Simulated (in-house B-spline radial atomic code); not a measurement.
Whole-atom quantities along the 47-electron series, configuration 1s2 2s2 2p6 3s2 3p6 3d10 4s2 4p6 4d10 4f5/2(1). Breit and QED terms are first order and not part of the total energy; the density at the nucleus is averaged over the nuclear charge. Computed with a B-spline radial code for spherical atoms: Dirac-Hartree-Fock, jj configuration that fills j = l - 1/2 first, finite nuclei.

For ions that NIST doesn't list, the configuration is carried over from the isoelectronic series.

| ion | Z | E/Z² (Eh) | Σ<r²> (bohr²) | n(0)/Z³ (bohr⁻³) | Lamb diamagnetic shielding (ppm) | repulsion over attraction | Breit energy (eV) | vacuum polarisation (eV) |
| --- | --- | --- | --- | --- | --- | --- | --- | --- |
| Lr56+ | 103 | -3.3387 | 1.8868 | 12.241 | 15419.9 | 0.075743 | 1478.7 | -436.59 |
| Rf57+ | 104 | -3.3558 | 1.8348 | 12.946 | 15709 | 0.074693 | 1533.1 | -465.68 |
| Db58+ | 105 | -3.3732 | 1.7846 | 13.7 | 16005.6 | 0.07365 | 1589.27 | -496.84 |
| Sg59+ | 106 | -3.3908 | 1.7363 | 14.508 | 16310.1 | 0.072611 | 1647.27 | -530.24 |
| Bh60+ | 107 | -3.4087 | 1.6898 | 15.374 | 16623 | 0.071578 | 1707.19 | -566.05 |
| Hs61+ | 108 | -3.4269 | 1.6449 | 16.334 | 16945.3 | 0.070547 | 1769.13 | -604.65 |
| Mt62+ | 109 | -3.4453 | 1.6016 | 17.219 | 17274.9 | 0.069529 | 1832.98 | -645.26 |
| Ds63+ | 110 | -3.464 | 1.5599 | 18.215 | 17614.9 | 0.068512 | 1899.03 | -689.11 |
| Rg64+ | 111 | -3.4832 | 1.5196 | 19.372 | 17966.9 | 0.067493 | 1967.45 | -736.76 |
| Cn65+ | 112 | -3.5026 | 1.4806 | 20.557 | 18329.1 | 0.06648 | 2038.17 | -787.64 |
| Fl67+ | 114 | ? | ? | ? | ? | ? | ? | ? |
| Mc68+ | 115 | -3.5635 | 1.3715 | 24.766 | 19491.7 | 0.063448 | 2265.8 | -965.4 |
| Lv69+ | 116 | ? | ? | ? | ? | ? | ? | ? |
| Ts70+ | 117 | ? | ? | ? | ? | ? | ? | ? |
| Og71+ | 118 | -3.6285 | 1.2727 | 30.029 | 20784.1 | 0.060426 | 2519.37 | -1188.21 |

Q: Fill in the row of Fl67+.

A: E/Z² (Eh): -3.5428; Σ<r²> (bohr²): 1.4067; n(0)/Z³ (bohr⁻³): 23.22; Lamb diamagnetic shielding (ppm): 19090.3; repulsion over attraction: 0.064459; Breit energy (eV): 2187.18; vacuum polarisation (eV): -901.41.

Q: Fill in the row of Lv69+.

A: E/Z² (Eh): -3.5846; Σ<r²> (bohr²): 1.3375; n(0)/Z³ (bohr⁻³): 26.353; Lamb diamagnetic shielding (ppm): 19906.2; repulsion over attraction: 0.062442; Breit energy (eV): 2347.18; vacuum polarisation (eV): -1033.81.

Q: Fill in the row of Ts70+.

A: E/Z² (Eh): -3.6063; Σ<r²> (bohr²): 1.3045; n(0)/Z³ (bohr⁻³): 28.12; Lamb diamagnetic shielding (ppm): 20336.9; repulsion over attraction: 0.061434; Breit energy (eV): 2431.68; vacuum polarisation (eV): -1108.04.

Q: With what power of Z does the column «Breit energy (eV)» change over this range?

A: A fit of the logarithm of its size against log Z from Z = 103 to 118 has slope 3.92.

Run times: 15 timed runs behind this took 0.43 to 0.7 s of wall time each (median 0.66 s), on one thread (processor not recorded).
